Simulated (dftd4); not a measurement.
HO4S, charge -1, singlet, at a GFN2-xTB geometry (a state made from the parent by changing its charge); D4 for hf run with dftd4.

dftd4 was given this input:
```
$ dftd4 mol.xyz --func hf --charge -1 --json dftd4.json --noedisp --property

# file mol.xyz
6

O     -0.62050133     1.34233342    -0.06705270
S     -0.13544151    -0.02776763     0.02131746
O      0.02178019    -0.49165105     1.39326587
O     -0.77967893    -0.96380427    -0.87265814
O      1.43686759     0.08496572    -0.51912808
H      1.69932377     0.66953173     0.18350485
```

Q: Write the output that dftd4 gives for this input, abridged.

A: 
```
                    ____  _____ _____     ____  _  _
      -------------|  _ \|  ___|_   _|---|  _ \| || |------------
     |             | | | | |_    | | ___ | | | | || |_           |
     |             | |_| |  _|   | ||___|| |_| |__   _|          |
     |             |____/|_|     |_|     |____/   |_|            |
     |             ===================================           |
     |            E. Caldeweyher, S. Ehlert & S. Grimme          |
     |          Mulliken Center for Theoretical Chemistry        |
     |                    University of Bonn                     |
      -----------------------------------------------------------

Rational (Becke-Johnson) damping: hf-D4-ATM
---------------------
  s6         1.0000
  s8         1.6168
  s9         1.0000
  a1         0.4496
  a2         3.3574
 alp        16.0000
--------------------

Atomic data, radii in Ångström:
------------------------------------------------------
   Z          R(cov)      r4/r2   hardness         EN
------------------------------------------------------
   8 O        0.8400     1.3725     0.5869     3.4400
  16 S        1.3600     2.1385     0.3892     2.5800
   1 H        0.4267     1.0622     0.4726     2.2000
------------------------------------------------------

Atomic reference systems (in atomic units):
----------------------------------------------------------------------------
   Z        #      CN     q+Z       C6(AA)   #      CN     q+Z       C6(AA)
----------------------------------------------------------------------------
   8 O      1  0.0000  8.0000      15.5711   2  0.8042  7.6453      20.8489
            3  1.6112  7.4012      24.8631   4  0.9798  8.0000      14.9880
  16 S      1  0.0000 16.0000     134.5983   2  0.9220 15.8373     145.7512
            3  1.8445 15.7622     148.5324
   1 H      1  0.0000  1.0000       7.6362   2  0.8942  1.0000       3.0374
----------------------------------------------------------------------------

Atomic properties (in atomic units):
----------------------------------------------------------------------------
     #    Z              CN          q      C6(AA)        C8(AA)   alpha(0)
----------------------------------------------------------------------------
     1    8 O        0.8595    -0.4880     23.4433      473.0976     6.4969
     2   16 S        3.5625     0.7089    113.3237     5551.8622    17.9484
     3    8 O        0.8595    -0.4903     23.4934      474.1106     6.5038
     4    8 O        0.8595    -0.4671     22.9918      463.9871     6.4340
     5    8 O        1.6615    -0.5138     23.0095      464.3435     6.4888
     6    1 H        0.9348     0.2503      0.8755       10.5832     1.4630
----------------------------------------------------------------------------

Molecular properties (in atomic units):
----------------------------------------
 molecular C6                 940.3203
 molecular C8               26649.7142
----------------------------------------

Dispersion energy:      -2.2909826628415E-02 Eh

[Info] JSON dump of results written to 'dftd4.json'
```
